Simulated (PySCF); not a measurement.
**C₆ coefficients of unlike pairs at PBE0**

Calculated with PySCF 2.14 from the dipole response of each species, C₆(A,B) = (3/π) ∫ α_A(iu) α_B(iu) du, in atomic units, from isotropic polarisabilities. For ions this is the dispersion term alone; charge-induced terms of lower order in 1/R come first.

```tsv
species	configuration	basis	relativity	α (bohr³)	C₆ (like pair)
In⁺	[Kr] 4d10 5s2 (1S)	aug-cc-pV5Z-PP with ECP28MDF (8s8p6d4f3g2h)	core potential	24.72	168.6
C³⁺	[He] 2s1 (2S)	aug-cc-pVQZ (6s5p4d3f2g)	none	3.191	2.551
Ra⁺	[Rn] 7s1 (2S)	aug-cc-pVDZ-X2C (9s8p6d1f)	spin-free X2C	121.1	1412
F³⁺	[He] 2s2 2p2 (3P)	x2c-QZVPPall with one added diffuse shell each of s, p, d, f type (8s5p4d3f1g)	spin-free X2C	0.9396	0.8452
```

Question: Estimate C₆ for Ra⁺ with C³⁺.

Answer: The integral gives 55.83. The combination rule 2 C_A C_B / (C_A α_B/α_A + C_B α_A/α_B) gives 53.75 and the geometric mean 60.02.

No spin-orbit coupling is included.

The other pairs:

```csv
pair,C₆
"F³⁺, Ra⁺",23.01
"C³⁺, In⁺",20.63
"F³⁺, C³⁺",1.212
"Ra⁺, In⁺",444.4
"F³⁺, In⁺",10.49
```
